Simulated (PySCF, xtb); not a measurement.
Al2(mu-OMe)2(F)4 (C2H6Al2F4O2), SMILES C[O][Al]([F])[F].C[O][Al]([F])[F] (of the two monomers; the molecule is their bridged dimer), neutral, multiplicity 1.

GFN2-xTB in xtb at its own geometry gives an orbital gap of 7.73 eV and a dipole moment of 0.03 D.

The structure is a stationary point at B3LYP-D3(BJ)/def2-SVP. The isomer is the one that the SMILES or the coordinates give; other isomers of the formula were not compared. Other conformers were not sampled.

Task: What does PySCF with PBE0/def2-SVP give? (An estimate is asked for; the answer gives what the named calculation found.)

Result: gap 9.51 eV (levels -9.79 and -0.28 eV), dipole 0.00 D.
